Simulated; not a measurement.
The same group exchange along the group B, Al, Ga, In.

Isolated molecules relaxed with PBE0-D4/def2-TZVP; ΔE leaves out vibrations. CBS: MP2 limit from def2 TZ/QZ plus the TZ coupled-cluster correction, frozen cores. This one scheme is used for every species. Functionals use def2-TZVPP. def2 core potentials past Kr. For Ga, In outer-core shells are correlated without core-valence functions, which leaves a few kJ/mol of doubt a bond. Scalar relativity is left out up to krypton. Each species was taken in one conformer, which may not be the lowest.

| reaction | CCSD(T)/CBS(def2) (kcal/mol) |
| --- | --- |
| `COB(F)F` + SiH₄ → `FB(F)[SiH3]` + CH₃OH | ? |
| `C[O][Al]([F])[F]` + SiH₄ → `[F][Al]([F])[SiH3]` + CH₃OH | 27.8 |
| `C[O][Ga]([F])[F]` + SiH₄ → `[F][Ga]([F])[SiH3]` + CH₃OH | 1.5 |
| `C[O][In]([F])[F]` + SiH₄ → `[F][In]([F])[SiH3]` + CH₃OH | -11.2 |

**Question.** Fill in the missing values. (An estimate is asked.)

**Answer.** The calculation gave: `COB(F)F` + SiH₄ → `FB(F)[SiH3]` + CH₃OH: +37.1 kcal/mol.

Largest T1 diagnostic: 0.017, for `C[O][In]([F])[F]`.

Wall-clock times of runs on species here (5 to 8 atoms): PBE0-D4/def2-TZVPP single point (10 runs), 0.45 to 7 s each; PBE0-D4/def2-TZVP vibrational analysis (10 runs), 9 s to 5.2 min each. They ran on 2 to 4 threads of AMD EPYC 7R13 or Arm Neoverse N1 (where recorded). Some hosts were shared, so the times are rough. The program was a development build.
